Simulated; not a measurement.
# Molecular dynamics of CO + H5NSi

The input (input.yaml):

```yaml
crystal:
  periodic: [false, false, false]
  atoms:
    - { symbol: C, position_ang: [-0.034092, -0.896578, -2.501846] }
    - { symbol: O, position_ang: [-0.674528, -0.05446, -2.969358] }
    - { symbol: Si, position_ang: [0.316624, 0.768156, 0.935584] }
    - { symbol: "N", position_ang: [-0.263037, -0.856549, 0.544021] }
    - { symbol: H, position_ang: [1.342963, 1.127393, -0.101458] }
    - { symbol: H, position_ang: [-0.825083, 1.747762, 0.888205] }
    - { symbol: H, position_ang: [0.965847, 0.909513, 2.292637] }
    - { symbol: H, position_ang: [-1.110018, -1.248818, 0.924926] }
    - { symbol: H, position_ang: [0.281425, -1.496319, -0.012809] }
basis:
  gaussian: { orbitals: "6-31G" }
hamiltonian:
  xc: b3lyp
  dispersion: d4
md:
  timestep: 1.0
  n_steps: 166
  ensemble: nvt_langevin
  temperature: 700.0
  initial_velocities: maxwell_boltzmann
  seed: 763236
  friction: 0.05
```

Launched with:

```bash
$ dft run input.yaml --threads 1 --pin off --max-ram 2048MiB --backend cpu --events-out ev --progress --plain --runs-dir out
```

It starts from a relaxed structure.

Output, in part (step lines, the closing report, with atoms numbered from 0):

```
md step     0: t =     0.00 fs  T =   622.2 K  F+E_penalty+E_count = -12530.26797451 eV  E_kin = 0.723856 eV  (24 SCF iters)
[... lines left out ...]
Total energy: -12529.86434328 eV, -460.4640215684 hartree
Atom 0 at     0.245185    -1.029343    -3.007724 Å, force    -0.526314     0.275987     0.125591 eV/Å
Atom 1 at    -0.783186    -0.497248    -2.922564 Å, force     0.509674    -0.252800    -0.082545 eV/Å
Atom 2 at     0.929946     0.741876     0.891935 Å, force    -0.175201    -0.109322     0.933693 eV/Å
Atom 3 at     0.449881    -0.948912     0.701412 Å, force    -1.109814     0.027850     0.758215 eV/Å
Atom 4 at     1.358109     1.135560    -0.401511 Å, force     1.036617     0.399636    -1.534985 eV/Å
Atom 5 at    -0.172620     1.759014     1.059271 Å, force    -0.158540    -0.184505     0.499283 eV/Å
Atom 6 at     1.997930     0.894014     1.959315 Å, force    -0.215963     0.188082    -0.148048 eV/Å
Atom 7 at     0.607281    -1.399946    -0.208538 Å, force    -0.519282    -0.083202     1.079707 eV/Å
Atom 8 at    -0.244511    -1.297226     1.409097 Å, force     1.158823    -0.261727    -1.630910 eV/Å
Dipole moment:    -0.125033    -0.128949    -0.056627 e Å
```

The steps, from the saved trajectory:

```tsv
time (fs)	T (K)	potential energy less start (eV)
0	622	0.000
5	507	0.397
10	619	0.367
15	469	0.378
20	570	0.288
25	450	0.331
30	505	0.398
35	747	0.321
40	574	0.381
45	461	0.495
50	540	0.248
55	399	0.258
60	302	0.343
65	363	0.377
70	622	0.385
75	724	0.462
80	503	0.499
85	498	0.514
90	807	0.276
95	565	0.564
100	702	0.399
105	739	0.459
110	289	0.642
115	476	0.364
120	455	0.289
125	400	0.349
130	517	0.278
135	248	0.291
140	337	0.339
145	391	0.335
150	768	0.323
155	743	0.379
160	1048	0.307
165	588	0.468
```

The run went to its last step. The mean temperature of the second half is 21 % below the set value. A run of 0.17 ps of so small a system gives no equilibrium averages. Limits of this set-up: no polarisation functions.

The same pairs are bonded in the first frame and the last. Pairs count as bonded within 1.25 times the sum of covalent radii (0.12 Å more for H–H).

Last frame:

```xyz
9
Properties=species:S:1:pos:R:3
C 0.245 -1.029 -3.008
O -0.783 -0.497 -2.923
Si 0.930 0.742 0.892
N 0.450 -0.949 0.701
H 1.358 1.136 -0.402
H -0.173 1.759 1.059
H 1.998 0.894 1.959
H 0.607 -1.400 -0.208
H -0.244 -1.297 1.409
```

Run time: 4.4 min on 1 thread of INTEL(R) XEON(R) PLATINUM 8581C CPU @ 2.10GHz (Emerald Rapids) (shared host), peak memory 0.13 GiB.
